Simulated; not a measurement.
Lu, 71 electrons, occupied as [Xe] 4f14 6s1 6p2 (not the ground configuration).

All-electron calculation, scalar-relativistic Kohn-Sham, SCAN, spin-polarised, spherical densities, finite nucleus; open shells are filled with parallel spins first (spin-orbit coupling, left out, can overturn this in heavy ions); meta-GGA in the generalised Kohn-Sham scheme; Fermi nuclear charge, rms radius 5.37 fm. Program: a radial shooting solver on a logarithmic mesh with Libxc functionals.

Energy parts (eV):
total: -396293.57
kinetic: 432926.82
electron-nucleus: -976190.70
Hartree: 155168.57
exchange-correlation: -8198.26

Orbitals (lengths in bohr, moments of r in powers of bohr; r(max) is where P^2 peaks):
\begin{tabular}{lrrr}
orbital & occ. & eigenvalue (eV) & r(max) \\ \hline
1s up & 1 & -63314.93 & 0.01213 \\
1s down & 1 & -63314.90 & 0.01213 \\
2s up & 1 & -10806.30 & 0.06924 \\
2s down & 1 & -10806.28 & 0.06924 \\
2p up & 3 & -9503.725 & 0.05661 \\
2p down & 3 & -9503.701 & 0.05661 \\
3s up & 1 & -2463.143 & 0.1954 \\
3s down & 1 & -2463.138 & 0.1954 \\
3p up & 3 & -2069.645 & 0.1929 \\
3p down & 3 & -2069.635 & 0.1929 \\
3d up & 5 & -1596.809 & 0.1576 \\
3d down & 5 & -1596.793 & 0.1576 \\
4s up & 1 & -498.7286 & 0.4464 \\
4s down & 1 & -498.7277 & 0.4464 \\
4p down & 3 & -369.0234 & 0.4672 \\
4p up & 3 & -369.0194 & 0.4672 \\
4d up & 5 & -199.3486 & 0.4811 \\
4d down & 5 & -199.3386 & 0.4811 \\
5s down & 1 & -66.3913 & 1.038 \\
5s up & 1 & -66.1436 & 1.038 \\
5p down & 3 & -36.2935 & 1.194 \\
5p up & 3 & -36.2172 & 1.193 \\
4f up & 7 & -14.1178 & 0.4693 \\
4f down & 7 & -14.0298 & 0.4692 \\
6s up & 1 & -7.5614 & 2.952 \\
6p up & 2 & -3.2110 & 3.806 \\
\end{tabular}

The highest occupied level is 6p up at -3.211 eV. The density falls to 0.001 e/bohr^3 at r = 5.52 bohr. Spin moment in Bohr magnetons: 3. The electron density at the nucleus is 1.176e+06 e/bohr^3 (large components only).

Empty levels of this run are not shown, since the potential may be unsettled where no density lies.

Cost: the run behind this needed 0.42 s (wall time) on one thread (processor not recorded).
